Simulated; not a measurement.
`O[B](Cl)[GaH2]` + `C=S` → `OB(Cl)C=S` + `[GaH3]`  (formal exchange of groups at a B–Ga bond)

Program: an electronic-structure code. Geometries: PBE0-D4/def2-TZVP. ΔE: electronic, gas phase. CCSD(T)/CBS is the MP2 limit (def2-TZVPP, def2-QZVPP) plus CCSD(T) − MP2 in def2-TZVPP, frozen cores. This one scheme is used for every species. DFT in def2-TZVPP. B3LYP here is the variant with VWN-RPA as its local correlation; programs differ in this. For Ga outer-core shells are correlated without core-valence functions, which leaves a few kJ/mol of doubt a bond. Scalar relativity is left out up to krypton. One conformer a species, not always the lowest.

```csv
level,ΔE (kJ/mol),difference from CCSD(T)/CBS
PBE-D4,-29.4,-2.2
revPBE-D4,-31.5,-4.3
BLYP-D4,-30.1,-2.9
B3LYP-D4,-31.4,-4.2
r2SCANh-D4,-34.6,-7.4
r2SCAN0-D4,-34.6,-7.4
ωB97X-V,-31.8,-4.6
B2PLYP,-31.1,-3.9
PBE,-27.4,-0.2
BLYP,-25.2,2.0
r2SCANh,-33.9,-6.7
CCSD/def2-TZVPP,-29.0,-1.8
HF/def2-QZVPP,-32.0,-4.8
SCS-MP2/def2-QZVPP,-32.4,-5.2
MP2/CBS(def2),-32.1,-4.9
CCSD/CBS(def2),-25.8,1.4
CCSD(T)/CBS,-27.2,0
```

Largest T1 diagnostic among the species: 0.016.

From BLYP to BHLYP (50 % exact exchange), in def2-TZVPP and without D4, ΔE moves by −6.7 kJ/mol. Leaving LDA and LC-ωPBE aside and taking each functional with its dispersion term where it has one, the values, not all of them listed here, spread over 14.4 kJ/mol, from B97M-V to PBE-D4. LDA lies −13.0 kJ/mol from PBE without D4.

CCSD(T)/CBS has its own doubt, a few kJ/mol and more with outer-core shells, so smaller differences from it don't rank the levels.

Wall times of runs on species here (4 to 7 atoms): BLYP-D4/def2-TZVPP single point (4 runs), 0.55 to 2.6 s each; B3LYP-D4/def2-TZVPP single point (4 runs), 0.85 to 6 s each; wB97X-V/def2-TZVPP single point (4 runs), 1.9 to 11 s each; PBE0-D4/def2-TZVP vibrational analysis (4 runs), 12 s to 2.4 min each. They ran on 2 to 4 threads of Arm Neoverse V1 (where recorded). Some hosts were shared with other jobs. The program was a development build.
